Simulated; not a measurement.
Reaction (ligand exchange at a Ge–S bond): `F[SiH](F)[S][GeH3]` + `OC(F)(F)F` → `FC(F)(F)[O][GeH3]` + `F[SiH](F)S`

Computed with an electronic-structure code on PBE0-D4/def2-TZVP structures; ΔE is electronic, products minus reactants. CBS: MP2 limit from def2 TZ/QZ plus the TZ coupled-cluster correction, frozen cores. Functionals use def2-TZVPP. For Ge outer-core shells are correlated without core-valence functions, which leaves a few kJ/mol of doubt a bond. Scalar relativity is left out up to krypton. One conformer a species, not always the lowest.

`F[SiH](F)[S][GeH3]`:

Z-matrix (Å, degrees):
```
Si
F 1 1.589
S 1 2.092 2 111.0
F 1 1.587 2 105.0 3 121.2
H 1 1.471 2 109.6 3 -122.3
Ge 3 2.247 1 98.6 2 47.5
H 6 1.532 3 104.4 1 154.8
H 6 1.532 3 108.8 1 -86.3
H 6 1.532 3 109.1 1 35.4
```

`OC(F)(F)F`:

Z-matrix (Å, degrees):
```
C
F 1 1.340
F 1 1.319 2 108.6
O 1 1.341 2 112.3 3 -120.0
F 1 1.340 2 106.5 3 116.8
H 4 0.964 1 109.1 2 -59.9
```

`FC(F)(F)[O][GeH3]`:

Z-matrix (Å, degrees):
```
C
F 1 1.351
F 1 1.345 2 106.0
F 1 1.329 2 107.5 3 114.7
O 1 1.319 2 112.6 3 -123.6
Ge 5 1.819 1 122.0 2 45.7
H 6 1.530 5 107.1 1 -79.4
H 6 1.530 5 107.7 1 42.2
H 6 1.527 5 101.7 1 161.8
```

`F[SiH](F)S`:

Z-matrix (Å, degrees):
```
Si
F 1 1.585
S 1 2.104 2 111.3
F 1 1.585 2 105.3 3 120.8
H 1 1.470 2 109.7 3 -121.2
H 3 1.346 1 93.3 2 58.6
```

```json
{"level": "PBE-D4", "ΔE (eV)": "0.29"}
{"level": "HF/def2-QZVPP", "ΔE (eV)": "0.09"}
```

Question: What does CCSD(T)/CBS give? (Estimate.)

Answer: the program gave: +0.22 eV. The listed levels differ from it by 0.07, -0.13 eV.

Largest T1 diagnostic among the species: 0.012.

In def2-TZVPP, CCSD(T) changes the Hartree–Fock value by +0.08 eV (the triples alone add +0.02 eV) and MP2 changes it by +0.12 eV. The D4 term adds +0.04 eV with B3LYP and +0.02 eV with PBE0; it sums over pairs of atoms, weighted by their polarisabilities, and B3LYP, whose exchange is more repulsive, gets the larger term.

B3LYP here is the variant with VWN-RPA as its local correlation; programs differ in this.

CCSD(T)/CBS has its own doubt, a few kJ/mol and more with outer-core shells, so smaller differences from it don't rank the levels.

Wall times of runs on species here (6 to 9 atoms): PBE-D4/def2-TZVPP single point (4 runs), 1.4 to 2.8 s each; PBE0-D4/def2-TZVPP single point (4 runs), 1.6 to 3.6 s each; MP2/def2-QZVPP single point (4 runs), 11 to 28 s each; PBE0-D4/def2-TZVP relaxation (4 runs), 16 to 54 s each; PBE0-D4/def2-TZVP vibrational analysis (3 runs), 60 s to 3.1 min each; CCSD(T)/def2-TZVPP single point (4 runs), 26 s to 6.7 min each. They ran on 2 to 4 threads of Arm Neoverse V1 or Intel Xeon Platinum 8488C (where recorded). Some hosts were shared, and the program was a development build.
